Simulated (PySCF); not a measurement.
Structure problem from calculated spectra and properties.

Elements present: C, H and N. Monoisotopic mass: 149.1204 u.

| Property | Result |
| --- | --- |
| 1H NMR | chemical shifts (computed TMS as zero) by class: 8.71 (2 H), 7.02 (2 H), 1.87 (1 H), 1.54 (2 H), 1.46 (2 H), 0.68 (6 H) ppm [GIAO PBE0/pcSseg-1] |
| Triplet | lowest triplet excitation (Tamm–Dancoff): 4.34 eV [TDA wB97X-D/def2-SVPD] |
| UV, first state | lowest singlet excitation: 5.11 eV (243 nm, f = 0.005) [TDDFT wB97X-D/def2-SVPD] |
| Rotational structure | rotational constants A, B, C: 1.437, 0.854, 0.677 GHz [PBE0-D3(BJ)/def2-SVP] |
| 13C NMR | chemical shifts (computed TMS as zero) by class: 159.6 (1 C), 156.0 (2 C), 128.8 (2 C), 52.9 (1 C), 34.2 (2 C), 14.2 (2 C) ppm [GIAO PBE0/pcSseg-1] |
| Couplings | largest of the computed one-bond spin–spin couplings (means over like bonds): 13C–1H +185.1 (×2), 13C–1H +166.7 (×2), 13C–1H +132.2 (×6), 13C–1H +131.8 (×2), 13C–1H +130.9, 13C–1H +130.5 (×2) Hz [B3LYP/pcJ-1, spin–dipole term left out] |
| UV, strongest line | among the 10 lowest singlet transitions: S6 at 7.19 eV (172 nm, f = 0.700) [TDDFT wB97X-D/def2-SVPD] |
| NMR, other nuclei | isotropic shieldings of nuclei other than C and H, by class: -92 (1 N) ppm [GIAO PBE0/pcSseg-1] |
| Dipole | 2.86 D [wB97X-D/def2-SVPD] |

Gas-phase values; electronic properties from PySCF, density fitting. Levels stand in brackets. Geometry: PBE0-D3(BJ)/def2-SVP, one conformer, isolated molecule. NMR classes are plain means over equivalent atoms (diastereotopic ones count apart unless rotation or inversion swaps them), as if these changed places fast.

Q: Which formula fits the mass and the elements?

A: C10H15N (calculated 149.1204). No other formula that holds each of these elements comes within 0.0003 u with a fitting electron parity and a possible valence count.

Q: Give a SMILES that accounts for the data.

A: Numbering: `[CH3:1][CH2:2][CH:3]([CH2:4][CH3:5])[c:6]1[cH:7][cH:8][n:9][cH:10][cH:11]1`. Its formula, C10H15N, gives 4 degrees of unsaturation: 1 ring and 3 π bonds in the structure found (Kekulé form). 10 carbons fall into 6 classes; from least to most shielded: substituted aromatic carbon [C6] (159.6 ppm), aromatic CH next to a ring nitrogen [C8/C10] (156.0 ppm, 2 C), aromatic CH carbon [C7/C11] (128.8 ppm, 2 C, up to 7.4 ppm apart in this geometry), benzylic-type carbon [C3] (52.9 ppm), chain CH2 carbon [C2/C4] (34.2 ppm, 2 C), methyl carbon [C1/C5] (14.2 ppm, 2 C). Hydrogen classes from least to most shielded: 2 H on 2 like atoms (aromatic CH next to a ring nitrogen), C8/C10 (8.71 ppm), 2 H on 2 aromatic CH carbons, C7/C11 (7.02 ppm), 1 H on a benzylic-type carbon, C3 (1.87 ppm), 2 H on 2 chain CH2 carbons, C2/C4 (1.54 ppm), 2 H on 2 chain CH2 carbons, C2/C4 (1.46 ppm), 6 H on 2 methyl carbons, C1/C5 (0.68 ppm). The other shieldings belong to: -92 ppm, pyridine-type nitrogen [N9]. The couplings run between: +185.1 Hz, aromatic CH next to a ring nitrogen [C8] and its hydrogen (with 1 like pair); +166.7 Hz, aromatic CH carbon [C7] and its hydrogen (with 1 like pair); +132.2 Hz, methyl carbon [C1] and its hydrogen (with 5 like pairs); +131.8 Hz, chain CH2 carbon [C2] and its hydrogen (with 1 like pair); +130.9 Hz, benzylic-type carbon [C3] and its hydrogen; +130.5 Hz, chain CH2 carbon [C2] and its hydrogen (with 1 like pair). By its constants the optimised geometry is an asymmetric top. Structure: 4-(3-pentyl)pyridine (`CCC(CC)C1=CC=NC=C1`). Computed isomers that give other values at the same levels: `Cc1cccc(C)c1N(C)C` (smallest rotational constant: 0.711 GHz; this holds for the one conformer computed); `CCN(C)c1ccc(C)cc1` (rotational constant A: 2.452 GHz; this holds for the one conformer computed); `CN(C)C1=CC=CC12CCC2` (rotational constant A: 1.528 GHz; this holds for the one conformer computed). The assignments are read from this structure; whether some other isomer fits the data as well wasn't checked.

Conformer computed: `[CH3:1][CH2:2][CH:3]([CH2:4][CH3:5])[c:6]1[cH:7][cH:8][n:9][cH:10][cH:11]1`: C1–C2–C3–C4 175°, C2–C3–C4–C5 -175°, C2–C3–C6–C7 116°.

Wall time of the runs with 26 atoms in the input: PBE0/pcSseg-1 NMR shielding, 38 s on 2 threads; TDDFT wB97X-D/def2-SVPD, 91 s on 2 threads; B3LYP/pcJ-1 indirect spin-spin coupling, 2.3 min on 2 threads; PBE0-D3(BJ)/def2-SVP geometry optimisation (4 runs), 2.5 to 6.4 min each on 1 to 2 threads. They ran on various AMD EPYC and Intel Xeon processors. The times give a sense of scale, and aren't a controlled comparison. The hosts were shared with other jobs.
